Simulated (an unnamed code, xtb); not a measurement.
# Two isomers of C4H5BN2

Structure a: `Bc1ncccn1`, a singlet. Structure b: `Bc1ccncn1`, a singlet. Both are isolated molecules in the gas phase, relaxed with PBE0-D3(BJ)/def2-SVP; the shapes shown needn't be the lowest conformers.

a (Å):

```xyz
12

C    -0.5049    1.6076    1.1798
C    -0.5980   -0.6748    1.3003
C    -1.5320   -0.7073    0.2666
C    -1.9052    0.5240   -0.2684
B     0.0941    2.9575    1.7123
N    -0.0885    0.4626    1.7544
N    -1.4026    1.6678    0.1773
H     0.8993    2.9330    2.6081
H    -0.2609    3.9967    1.2166
H    -0.2513   -1.6002    1.7761
H    -1.9486   -1.6462   -0.1038
H    -2.6351    0.5860   -1.0847
```

b (Å):

```yaml
atoms:
  - { symbol: C, position_ang: [-0.4084, 1.3569, 0.7611] }
  - { symbol: C, position_ang: [-0.4259, 0.2342, 1.6003] }
  - { symbol: C, position_ang: [-1.5475, -0.5944, 1.5524] }
  - { symbol: C, position_ang: [-2.4670, 0.7488, -0.0203] }
  - { symbol: B, position_ang: [0.7999, 2.3491, 0.7399] }
  - { symbol: N, position_ang: [-2.5691, -0.3415, 0.7447] }
  - { symbol: N, position_ang: [-1.4562, 1.6023, -0.0565] }
  - { symbol: H, position_ang: [1.7470, 2.1411, 1.4614] }
  - { symbol: H, position_ang: [0.7776, 3.3064, 0.0104] }
  - { symbol: H, position_ang: [0.4115, 0.0191, 2.2674] }
  - { symbol: H, position_ang: [-1.6220, -1.4874, 2.1846] }
  - { symbol: H, position_ang: [-3.3129, 0.9552, -0.6874] }
```

Problem. Estimate E(b) − E(a) at the level CCSD(T)/def2-SVP + ΔMP2/def2-TZVPP.

Solution. Too close to call at this level: CCSD(T)/def2-SVP + ΔMP2/def2-TZVPP gives E(b) − E(a) = −0.073 eV.

Level by level:

| level | geometry | E(b) − E(a) (eV) | departure from the last row (eV) | job, with rough time for the two |
| --- | --- | --- | --- | --- |
| GFN2-xTB | GFN2-xTB | −0.060 | +0.013 | optimisation |
| HF/STO-3G | GFN2-xTB | −0.024 | +0.049 | single point, 1.1 s |
| r2SCAN-D4/def2-SVP | GFN2-xTB | −0.070 | +0.003 | single point, 9.9 s |
| PBE0-D3(BJ)/def2-SVP | PBE0-D3(BJ)/def2-SVP | −0.069 | +0.004 | optimisation, 87 s |
| HF/def2-SVP | PBE0-D3(BJ)/def2-SVP | −0.061 | +0.012 | part of the CCSD(T) run |
| MP2/def2-SVP | PBE0-D3(BJ)/def2-SVP | −0.073 | 0.000 | part of the CCSD(T) run |
| CCSD(T)/def2-SVP | PBE0-D3(BJ)/def2-SVP | −0.070 | +0.003 | single point |
| CCSD(T)/def2-SVP + ΔMP2/def2-TZVPP | PBE0-D3(BJ)/def2-SVP | −0.073 |  | single point, 2.7 min |

As drawn, both hold the same kinds of bond in the same numbers.

The largest departure from CCSD(T)/def2-SVP + ΔMP2/def2-TZVPP is that of HF/STO-3G, 0.049 eV. A small imaginary or near-zero mode remains, so no thermal terms are given. The last row adds to CCSD(T) the change of the MP2 difference between the two basis sets, here −0.003 eV.

The correlated steps freeze 7 core orbitals. Codes used: unnamed code, xtb 6.7.1; the last row on 2 threads of AMD EPYC (Zen 3) on a shared host.
